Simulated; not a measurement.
The numbers below are computed, except where a source is named.
Ionisation ladder of einsteinium, from Es XXIII to Es XLIV. Each ion is in the ground configuration listed by NIST, and IE = E(next ion) - E(this ion). Level of theory: scalar-relativistic Kohn-Sham, r2SCAN, spin-polarised, spherical densities, finite nucleus; open shells are filled with parallel spins first (spin-orbit coupling, left out, can overturn this in heavy ions); meta-GGA in the generalised Kohn-Sham scheme; Fermi nuclear charge, rms radius 5.85 fm (estimated from 0.836 A^(1/3) + 0.57 fm) (a radial shooting solver on a logarithmic mesh with Libxc functionals).

species              configuration  IE, Delta-SCF (eV)  -e(HOMO) (eV)     HOMO  <r> HOMO (bohr)  IE, NIST (eV)    kind  error (eV)
Es XXIII             [Xe] 4f14 5d9              615.21         600.15  5d down            0.693            606  theory        +9.2
Es XXIV              [Xe] 4f14 5d8              646.45         631.26  5d down            0.687            638  theory        +8.4
Es XXV               [Xe] 4f14 5d7              677.90         662.64  5d down            0.681            672  theory        +5.9
Es XXVI              [Xe] 4f14 5d6              709.30         694.16  5d down            0.675            705  theory        +4.3
Es XXVII             [Xe] 4f14 5d5              752.98         737.12    5d up            0.669            738  theory       +15.0
Es XXVIII            [Xe] 4f14 5d4              785.98         770.00    5d up            0.664            790  theory        -4.0
Es XXIX              [Xe] 4f14 5d3              819.24         803.15    5d up            0.659            824  theory        -4.8
Es XXX               [Xe] 4f14 5d2              852.72         836.56    5d up            0.653            861  theory        -8.3
Es XXXI              [Xe] 4f14 5d1              886.16         870.10    5d up            0.648            895  theory        -8.8
Es XXXII                 [Xe] 4f14              1087.0         1070.0       5p            0.598           1060  theory       +27.0
Es XXXIII   [Kr] 4d10 4f14 5s2 5p5              1122.6         1105.8  5p down            0.594           1100  theory       +22.6
Es XXXIV    [Kr] 4d10 4f14 5s2 5p4              1157.5         1141.1  5p down            0.590           1140  theory       +17.5
Es XXXV     [Kr] 4d10 4f14 5s2 5p3              1206.7         1189.3    5p up            0.587           1180  theory       +26.7
Es XXXVI    [Kr] 4d10 4f14 5s2 5p2              1243.3         1226.1    5p up            0.583           1310  theory       -66.7
Es XXXVII   [Kr] 4d10 4f14 5s2 5p1              1279.0         1262.3    5p up            0.580           1360  theory       -81.0
Es XXXVIII      [Kr] 4d10 4f14 5s2              1493.1         1475.2       5s            0.530           1480  theory       +13.1
Es XXXIX        [Kr] 4d10 4f14 5s1              1537.9         1519.8    5s up            0.528           1530  theory        +7.9
Es XL               [Kr] 4d10 4f14              1835.8         1800.7       4f            0.296           1690  theory      +145.8
Es XLI              [Kr] 4d10 4f13              1908.0         1872.5  4f down            0.293           1780  theory      +128.0
Es XLII             [Kr] 4d10 4f12              1981.1         1945.2  4f down            0.291           1870  theory      +111.1
Es XLIII            [Kr] 4d10 4f11              2055.1         2018.8  4f down            0.288           1950  theory      +105.1
Es XLIV             [Kr] 4d10 4f10              2130.0         2093.3  4f down            0.286           2040  theory       +90.0

Reference values: NIST Atomic Spectra Database (exp. = measured, semi-emp. = semi-empirical, theory = theoretical value adopted there). The ionisation energy per charge of the ion left behind rises most, in proportion, at Es XXXII ([Xe] 4f14), from 28.586 to 33.969 eV. Open shells are spherical and high-spin; term and fine-structure splittings are not resolved. Spin-orbit splitting is averaged out at the scalar-relativistic level.

Cost: 23 timed runs behind this took 0.24 to 0.37 s of wall time each (median 0.31 s), on one thread (processor not recorded).
